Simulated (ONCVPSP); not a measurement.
# Scattering properties, ONCV potential for mendelevium

mendelevium, optimised norm-conserving Vanderbilt (ONCV), made with ONCVPSP 4.0.1 (PBE, fully relativistic). Core [Xe] 4f14 5d10, reference 5f13 6s2 6p6 6d0.5 7s1.5. Waves: 6s+7s: rc 2.20 bohr, ncon 4, nbas 7, qcut 6.2 1/bohr, 2 projectors; 6p: rc 2.35 bohr, ncon 5, nbas 9, qcut 6.2 1/bohr, 2 projectors, debl 2.3 Ha; 6d: rc 3.90 bohr, ncon 4, nbas 8, qcut 3.6 1/bohr, 2 projectors, debl 3.4 Ha; 5f: rc 0.90 bohr, ncon 4, nbas 7, qcut 13.7 1/bohr, 2 projectors, debl 0.5 Ha. Local part: polynomial inside 0.65 bohr (lpopt 5, dvloc0 2 Ha). Core correction: Teter function, fcfact 4, rcfact 1.55.

Open shells are filled in proportion to 2j + 1.

The phase is arctan(r·R′/R) of the radial function R(r), unwrapped; energies in Ha, scanned from -4 to 5 Ha. A pole is an energy at which the radial function vanishes at the test radius. The pseudo phase is shifted by a multiple of π to meet the all-electron one at the reference energy, and phase errors are pseudo minus all-electron; the curves can meet again beyond the range given. Levels narrower than the energy grid can be missing from the lists of poles. Where the grid stepped over a known ghost or core level, its pole and its step of π were put in at the level’s energy.

```tsv
channel	radius (bohr)	reference energy (Ha)	poles, all-electron	poles, pseudo	unbroken range about the reference energy with phases within 0.05 rad	phase error 1 Ha above the reference energy (rad)
s	2.23	-0.16	-2.14, 3.29	-2.14, -1.96, 3.30	above -2.0	+0.001
p3/2	2.38	-0.81	-0.44, 4.34	-0.44, 4.17	below 4.7	-0.000
p1/2	2.38	-1.38	-1.22, 3.31	-1.22, 3.29	below 4.8	-0.000
d5/2	3.96	-0.02	0.17, 1.54, 3.84	0.17, 1.70, 3.83, 4.60	below 0.6	+0.053
d3/2	3.96	-0.03	0.12, 1.47, 3.73	0.12, 1.67, 3.75	below 0.5	+0.061
f7/2	0.91	-0.16	none	none	the whole range	+0.000
f5/2	0.91	-0.24	none	none	the whole range	+0.000
```

Note: ghosts flagged at negative energy: s at -1040.8 eV, s at -53.4 eV, p3/2 at -656.8 eV, d5/2 at -360.8 eV, p1/2 at -523.0 eV and 1 more; GHOST(+) flagged for d5/2 at 119.7 eV, p3/2 at 133.5 eV. A true bound ghost makes a file unfit for plane-wave use.

Phases in the p3/2 channel:

```
E (Ha)  all-electron  pseudo
 -3.98         1.377   1.377
 -3.50         1.357   1.357
 -3.02         1.329   1.329
 -2.54         1.286   1.286
 -2.06         1.209   1.209
 -1.58         1.005   1.005
 -1.10        -0.345  -0.345
 -0.62        -1.468  -1.468
 -0.14        -1.681  -1.681
  0.34        -1.832  -1.832
  0.82        -2.079  -2.079
  1.30        -2.876  -2.876
  1.78        -4.057  -4.057
  2.26        -4.410  -4.411
  2.74        -4.543  -4.544
  3.22        -4.615  -4.618
  3.70        -4.663  -4.668
  4.18        -4.701  -4.713
  4.66        -4.734  -4.778
```

Timing: the ONCVPSP run behind this took 13 s on one thread (processor not recorded).
